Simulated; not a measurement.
The multiplicity was assumed; other spin states weren't computed. def2 core potentials replace the inner electrons of W. The geometry has C4h symmetry (within 0.05 Å) and had no frequency check at the DFT level, so a distortion to lower symmetry isn't ruled out.

B3LYP has the VWN-RPA correlation part, as in Gaussian. 

**C28H48N12W2 (charge 0, multiplicity 1)**

All values below come from B3LYP-D3(BJ)/def2-SVP // PBE-D3(BJ)/def2-SVP.

```json
{
 "HOMO": "-2.16 eV",
 "dipole_moment": "0.01 D",
 "LUMO": "-0.03 eV",
 "HOMO–LUMO gap": "2.14 eV",
 "total_energy": "-1886.3391 Ha"
}
```

```xyz
90

W     -0.0037     0.0056     1.0864
W     -0.0038     0.0041    -1.0880
C      4.2374     0.3537    -2.4116
C      2.8262    -0.2270    -2.4301
N      2.1409    -0.0764    -1.1562
C      2.8433    -0.0866    -0.0003
N      2.1409    -0.0736     1.1557
C      2.8265    -0.2192     2.4300
C      4.2364     0.3640     2.4093
C      4.9855    -0.2421     1.2300
N      4.2505    -0.0221    -0.0004
C      4.9852    -0.2488    -1.2296
H      4.1880     1.4570    -2.2932
H      4.7713     0.1334    -3.3586
H      2.2193     0.2653    -3.2228
H      2.8837    -1.3081    -2.7160
H      2.2186     0.2744     3.2212
H      2.8860    -1.2991     2.7194
H      4.1850     1.4666     2.2860
H      4.7709     0.1487     3.3571
H      5.1617    -1.3347     1.4185
H      5.9900     0.2212     1.1160
H      5.1597    -1.3423    -1.4134
H      5.9905     0.2134    -1.1174
C     -0.3650     4.2430    -2.4132
C      0.2189     2.8333    -2.4329
N      0.0749     2.1485    -1.1576
C      0.0832     2.8519    -0.0022
N      0.0744     2.1502     1.1542
C      0.2182     2.8365     2.4283
C     -0.3661     4.2461     2.4067
C      0.2387     4.9943     1.2264
N      0.0157     4.2590    -0.0032
C      0.2398     4.9926    -1.2334
H     -1.4679     4.1916    -2.2911
H     -0.1489     4.7770    -3.3612
H     -0.2754     2.2245    -3.2228
H      1.2986     2.8927    -2.7231
H     -0.2757     2.2288     3.2192
H      1.2979     2.8968     2.7186
H     -1.4687     4.1940     2.2845
H     -0.1503     4.7813     3.3539
H      1.3317     5.1696     1.4130
H     -0.2240     5.9991     1.1126
H      1.3330     5.1672    -1.4199
H     -0.2226     5.9977    -1.1215
C     -4.2431    -0.3615    -2.4106
C     -2.8345     0.2249    -2.4310
N     -2.1487     0.0817    -1.1564
C     -2.8508     0.0903    -0.0005
N     -2.1486     0.0822     1.1554
C     -2.8343     0.2248     2.4302
C     -4.2429    -0.3614     2.4094
C     -4.9927     0.2427     1.2295
N     -4.2580     0.0204    -0.0004
C     -4.9929     0.2423    -1.2302
H     -4.1896    -1.4642    -2.2882
H     -4.7784    -0.1463    -3.3580
H     -2.2253    -0.2678    -3.2217
H     -2.8962     1.3047    -2.7210
H     -2.2250    -0.2685     3.2204
H     -2.8957     1.3043     2.7206
H     -4.1895    -1.4640     2.2868
H     -4.7779    -0.1467     3.3569
H     -5.1690     1.3354     1.4165
H     -5.9971    -0.2210     1.1167
H     -5.1700     1.3350    -1.4173
H     -5.9970    -0.2222    -1.1176
C      0.3546    -4.2364    -2.4082
C     -0.2309    -2.8274    -2.4283
N     -0.0831    -2.1409    -1.1548
C     -0.0920    -2.8422     0.0015
N     -0.0818    -2.1394     1.1571
C     -0.2254    -2.8239     2.4322
C      0.3577    -4.2338     2.4123
C     -0.2483    -4.9832     1.2328
N     -0.0252    -4.2496     0.0025
C     -0.2474    -4.9856    -1.2267
H      1.4576    -4.1831    -2.2877
H      0.1378    -4.7721    -3.3551
H      0.2596    -2.2193    -3.2212
H     -1.3117    -2.8888    -2.7148
H      0.2692    -2.2152     3.2221
H     -1.3050    -2.8831     2.7230
H      1.4603    -4.1828     2.2893
H      0.1418    -4.7677     3.3601
H     -1.3412    -5.1575     1.4204
H      0.2137    -5.9884     1.1205
H     -1.3401    -5.1635    -1.4125
H      0.2177    -5.9893    -1.1134
```
Charge 0, spin multiplicity 1.
